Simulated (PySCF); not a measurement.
# Distorted geometries of [Ra(H2O)]2+

[Ra(H2O)]2+ (singlet). PySCF 2.14.0, RKS BP86, Ra CRENBL with ECP78, O def2-SVP, H def2-SVP; non-relativistic Hamiltonian with scalar-relativistic core potentials where named; density fitting; no spin-orbit coupling. Relaxed geometry:

```xyz
4

Ra    0.0000    0.0000   -0.1132
O     0.0000    0.0000    2.5653
H     0.7691    0.0000    3.1815
H    -0.7691    0.0000    3.1815
```

**Question.** Order these distorted geometries by energy above the relaxed one, lowest first.
A.
```xyz
4

Ra   -0.1983    0.0899    0.0767
O     0.2502   -0.0387    2.6357
H     0.6281    0.1624    2.9661
H    -0.6800   -0.2137    3.1365
```
B.
```xyz
4

Ra    0.0134    0.0279   -0.1535
O    -0.0175   -0.0122    2.5923
H     0.7859    0.0038    3.1891
H    -0.7818   -0.0194    3.1872
```
C.
```xyz
4

Ra    0.0929    0.1861   -0.1543
O    -0.0855   -0.1960    2.4809
H     0.8168   -0.0528    3.2749
H    -0.8241    0.0627    3.2136
```

**Answer.** B (0.03 eV), C (0.93 eV), A (16.39 eV).

**Question.** Which forces (eV/Å) act in the one that lies 0.93 eV up?

**Answer.** 
```
Ra  -0.04 -0.10  0.05
O    1.84  1.79  5.48
H   -3.39 -0.80 -3.35
H    1.59 -0.88 -2.18
```
Forces carry noise of the integration grid, about 0.01 to 0.03 eV/Å.

Timing: 4 timed runs behind this (inputs of 4 atoms) needed 1.2 to 7 s of wall time each, on 2 threads of Intel Xeon Platinum 8375C (Ice Lake). The hosts were shared with other jobs, which can slow a run.
